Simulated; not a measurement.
Species: neutral darmstadtium. Configuration: [Rn] 5f14 6d9 7s1 (a chosen configuration; the ground configuration is not known).

Calculated with a radial shooting solver on a logarithmic mesh with Libxc functionals: scalar-relativistic Kohn-Sham, exchange-only B88, spin-polarised, spherical densities, point nucleus; open shells are filled with parallel spins first (spin-orbit coupling, left out, can overturn this in heavy ions).

Energy parts (eV):
| part | energy |
|---|---|
| total | -1218995.55 |
| kinetic | 1614968.71 |
| electron-nucleus | -3252224.82 |
| Hartree | 436125.11 |
| exchange | -17864.55 |

Orbitals (lengths in bohr, moments of r in powers of bohr; <r^-3> diverges for s and p1/2; r(max) is where P^2 peaks):
orbital,occ.,eigenvalue (eV),<r^-3>,r(max),<r>,<r^4>
1s up,1,-184246.2,-,0.005465,0.01007,6.828e-08
1s down,1,-184246.2,-,0.005465,0.01007,6.828e-08
2s up,1,-37177.55,-,0.03530,0.04236,8.429e-06
2s down,1,-37177.52,-,0.03530,0.04236,8.429e-06
2p up,3,-28082.96,106700,0.03265,0.04256,0.00001010
2p down,3,-28082.93,106700,0.03265,0.04256,0.00001010
3s up,1,-9899.793,-,0.1021,0.1106,0.0003006
3s down,1,-9899.776,-,0.1021,0.1106,0.0003006
3p up,3,-7472.369,27880,0.1106,0.1202,0.0004422
3p down,3,-7472.353,27880,0.1106,0.1202,0.0004422
3d up,5,-5983.497,2504,0.09151,0.1107,0.0003551
3d down,5,-5983.472,2504,0.09151,0.1107,0.0003551
4s up,1,-2790.749,-,0.2265,0.2361,0.005648
4s down,1,-2790.716,-,0.2265,0.2361,0.005648
4p up,3,-2007.030,8023,0.2531,0.2647,0.009141
4p down,3,-2006.998,8023,0.2531,0.2647,0.009141
4d up,5,-1440.272,677.8,0.2558,0.2734,0.01113
4d down,5,-1440.236,677.8,0.2558,0.2734,0.01113
4f up,7,-905.8742,158.9,0.2160,0.2601,0.01027
4f down,7,-905.8394,158.9,0.2160,0.2601,0.01027
5s up,1,-704.4040,-,0.4528,0.4681,0.08319
5s down,1,-704.3339,-,0.4528,0.4681,0.08319
5p up,3,-445.8341,2255,0.5186,0.5419,0.1528
5p down,3,-445.7675,2255,0.5187,0.5419,0.1528
5d up,5,-241.5937,166.7,0.5715,0.6138,0.2676
5d down,5,-241.5189,166.7,0.5715,0.6137,0.2674
5f up,7,-54.5308,27.19,0.6398,0.7529,0.7590
5f down,7,-54.3897,27.24,0.6397,0.7518,0.7510
6s up,1,-118.5269,-,0.9072,0.9710,1.558
6s down,1,-118.2582,-,0.9068,0.9698,1.547
6p up,3,-51.8896,419.0,1.110,1.232,4.288
6p down,3,-51.3314,423.0,1.108,1.228,4.210
6d up,5,-5.2406,14.56,1.502,1.964,42.59
6d down,4,-4.1767,14.91,1.489,1.964,45.62
7s up,1,-7.8504,-,2.217,2.645,102.9
7s down,0,-6.6240,-,2.217,2.694,116.2

The highest occupied level is 6d down at -4.177 eV. The configuration is held as typed, so some empty levels lie below it. The density falls to 0.001 e/bohr^3 at r = 4.48 bohr. Spin moment in Bohr magnetons: 2. Summed over all electrons, <r^2> = 80.75 bohr^2, which gives a Langevin (diamagnetic) susceptibility term of -64 x 10^-6 cm^3/mol.

The run behind this needed 0.34 s on one thread (processor not recorded).
